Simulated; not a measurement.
Ionisation ladder of cobalt, from Co I to Co XXII. Each ion is in the ground configuration listed by NIST, and IE = E(next ion) - E(this ion). All-electron calculation, scalar-relativistic Kohn-Sham, LDA (Slater exchange, VWN5 correlation), spin-polarised, spherical densities, finite nucleus; open shells are filled with parallel spins first; Fermi nuclear charge, rms radius 3.7875 fm. Program: a radial shooting solver on a logarithmic mesh with Libxc functionals.

species   configuration  E (hartree)  IE, Delta-SCF (eV)  <r> HOMO (bohr)  IE, NIST (eV)       kind  error (eV)
Co I       [Ar] 3d7 4s2  -1390.85882               7.894             2.94          7.881       exp.      +0.013
Co II          [Ar] 3d8  -1390.56872              18.379             1.16         17.084       exp.      +1.295
Co III         [Ar] 3d7  -1389.89329              34.056             1.04           33.5  semi-emp.      +0.556
Co IV          [Ar] 3d6  -1388.64177              52.457            0.958           51.3  semi-emp.      +1.187
Co V           [Ar] 3d5  -1386.71401              79.818            0.868           79.5  semi-emp.      +0.318
Co VI          [Ar] 3d4  -1383.78077              103.83            0.821          102.0  semi-emp.        +1.8
Co VII         [Ar] 3d3  -1379.96502              129.71            0.782          128.9  semi-emp.        +0.8
Co VIII        [Ar] 3d2  -1375.19808              157.32            0.748            158  semi-emp.        -0.5
Co IX          [Ar] 3d1  -1369.41679              186.50            0.719          186.1       exp.        +0.4
Co X               [Ar]  -1362.56292              275.74            0.714          275.4  semi-emp.        +0.3
Co XI      [Ne] 3s2 3p5  -1352.42972              305.83            0.700          305.3  semi-emp.        +0.5
Co XII     [Ne] 3s2 3p4  -1341.19059              336.17            0.688          336.1  semi-emp.        +0.1
Co XIII    [Ne] 3s2 3p3  -1328.83670              376.31            0.672            379  semi-emp.        -2.2
Co XIV     [Ne] 3s2 3p2  -1315.00741              409.24            0.660            410  semi-emp.        -0.8
Co XV      [Ne] 3s2 3p1  -1299.96813              442.28            0.649            441  semi-emp.        +1.2
Co XVI         [Ne] 3s2  -1283.71460              511.39            0.648          512.0  semi-emp.        -0.6
Co XVII        [Ne] 3s1  -1264.92138              548.00            0.639         546.59  semi-emp.        +1.4
Co XVIII           [Ne]  -1244.78273              1402.0            0.220         1397.2       exp.        +4.8
Co XIX     [He] 2s2 2p5  -1193.26181              1500.6            0.216           1505       exp.        -3.9
Co XX      [He] 2s2 2p4  -1138.11513              1599.1            0.213           1606  semi-emp.        -6.9
Co XXI     [He] 2s2 2p3  -1079.35102              1735.3            0.208           1724  semi-emp.       +11.3
Co XXII    [He] 2s2 2p2  -1015.57962              1842.8            0.205           1844  semi-emp.        -1.2

Reference values: NIST Atomic Spectra Database (exp. = measured, semi-emp. = semi-empirical, theory = theoretical value adopted there). Errors are taken from the NIST values before rounding. The ionisation energy per charge of the ion left behind rises most, in proportion, at Co XVIII ([Ne]), from 32.235 to 77.886 eV. Against the entries that are not theoretical the mean signed error is +0.7 % and the largest +7.6 %. Open shells are spherical and high-spin; term and fine-structure splittings are not resolved.

Run times: 23 timed runs behind this took 0.05 to 0.15 s of wall time each (median 0.09 s), on one thread (processor not recorded).
